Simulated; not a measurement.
Computed with an electronic-structure code on PBE0-D4/def2-TZVP structures; ΔE is electronic, products minus reactants. CBS: MP2 limit from def2 TZ/QZ plus the TZ coupled-cluster correction, frozen cores. Functionals use def2-TZVPP. B3LYP here is the variant with VWN-RPA as its local correlation; programs differ in this. For Br outer-core shells are correlated without core-valence functions, which leaves a few kJ/mol of doubt a bond. Scalar relativity is left out up to krypton. Each species was taken in one conformer, which may not be the lowest.

Reaction (cleavage of the Si–Si bond): `C[SiH](O)[SiH2]O` + HBr → `C[SiH](O)Br` + silanol

Problem. Is it downhill or uphill in electronic energy at CCSD(T)/CBS, and by how much? (Best estimate.)

Solution. The program gave: Downhill: ΔE = -125.4 kJ/mol.

Problem. What do these levels give: r2SCAN-D4, PBE0-D4, B3LYP-D4, ωB97X-V, ωB97M-V, SCS-MP2/def2-TZVPP, CCSD/def2-TZVPP, CCSD(T)/def2-TZVPP, HF/def2-QZVPP, MP2/def2-QZVPP, SCS-MP2/def2-QZVPP, HF/CBS(def2)? (Estimate.)

Solution. The program gave: r2SCAN-D4 -120.9, PBE0-D4 -113.8, B3LYP-D4 -118.1, ωB97X-V -120.2, ωB97M-V -126.9, SCS-MP2/def2-TZVPP -131.9, CCSD/def2-TZVPP -123.2, CCSD(T)/def2-TZVPP -121.1, HF/def2-QZVPP -143.6, MP2/def2-QZVPP -135.7, SCS-MP2/def2-QZVPP -134.2, HF/CBS(def2) -143.7 kJ/mol.

Largest T1 diagnostic among the species: 0.012.

From PBE to PBE0 (25 % exact exchange), in def2-TZVPP and without D4, ΔE moves by −7.6 kJ/mol. In def2-TZVPP, CCSD(T) changes the Hartree–Fock value by +21.9 kJ/mol (the triples alone add +2.1 kJ/mol) and MP2 changes it by +10.0 kJ/mol.

Wall-clock times of runs on species here (2 to 13 atoms): PBE0-D4/def2-TZVPP single point (4 runs), 0.5 to 3.9 s each on 2 to 4 threads; B97M-V/def2-TZVPP single point (3 runs), 1.4 to 3.5 s each on 2 to 4 threads; CCSD(T)/def2-QZVPP single point, 6.5 s on 2 threads; PBE0-D4/def2-TZVP vibrational analysis (3 runs), 3.5 to 45 s each on 2 to 4 threads. They ran on various AMD EPYC and Arm Neoverse processors (where recorded). Some hosts were shared with other jobs. The program was a development build.
